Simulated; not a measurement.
Input:

```yaml
crystal:
  periodic: [false, false, false]
  atoms:
    - { symbol: O, position_ang: [-0.17855, 1.3511, -1.40856] }
    - { symbol: C, position_ang: [-0.5843, 0.39698, -0.74527] }
    - { symbol: Si, position_ang: [0.37513, -0.35963, 0.63382] }
    - { symbol: F, position_ang: [1.84522, 0.15898, 1.01062] }
    - { symbol: H, position_ang: [-1.57811, -0.03809, -0.94773] }
    - { symbol: H, position_ang: [0.49046, 0.57168, -0.79498] }
magnetization:
  spin_polarized: true
  initial_magnetization: 1
basis:
  gaussian: { orbitals: cc-pVDZ }
hamiltonian:
  xc: cam_b3lyp
  dispersion: d4
relax:
  f_tol: 0.02
  max_steps: 50
```

Launched with:

```bash
$ dft run input.yaml --threads 2 --pin off --max-ram 3072MiB --backend cpu --events-out ev --progress --plain --runs-dir out
```

Hardware: 2 threads of Arm Neoverse V2 (shared host).

Task: Roughly how long does this run take, and how much memory?

Result: 37 s, with a peak of 0.18 GiB, for 18 ionic steps.
